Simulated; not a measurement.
Reaction (substitution at a C–O bond): `CCOCOC(=O)CC` + H–F → `CCOCF` + `CCC(=O)O`

Computed with an electronic-structure code on PBE0-D4/def2-TZVP structures; ΔE is electronic, products minus reactants. CCSD(T)/CBS is the MP2 limit (def2-TZVPP, def2-QZVPP) plus CCSD(T) − MP2 in def2-TZVPP, frozen cores. This one scheme is used for every species. Each species was taken in one conformer, which may not be the lowest.

```
       species  CCSD(T)/CBS(def2) energy (Eh)
`CCOCOC(=O)CC`                     -461.06273
           H–F                     -100.39570
       `CCOCF`                     -293.32300
    `CCC(=O)O`                     -268.13670
```

Problem. Work out ΔE.

Solution. ΔE = (-293.32300) + (-268.13670) − (-461.06273) − (-100.39570) = -0.00127 Eh = -0.03 eV.

Largest T1 diagnostic among the species: 0.014.

At CCSD(T), def2-SVP lies −0.10 eV from the extrapolated value and def2-TZVPP −0.02 eV. From BLYP to BHLYP (50 % exact exchange), in def2-TZVPP and without D4, ΔE moves by +0.05 eV. Leaving LDA and LC-ωPBE aside and taking each functional with its dispersion term where it has one, the values, not all of them listed here, spread over 0.10 eV, from B97M-V to revPBE-D4. LDA lies +0.08 eV from PBE without D4.

Wall times of runs on species here (2 to 12 atoms): CCSD(T)/def2-QZVPP single point, 0.75 s on 2 threads; PBE0-D4/def2-TZVP vibrational analysis (3 runs), 1.2 s to 1.8 min each on 2 to 4 threads. They ran on Arm Neoverse V1 or Arm Neoverse V2 (where recorded). Some hosts were shared, and the program was a development build.
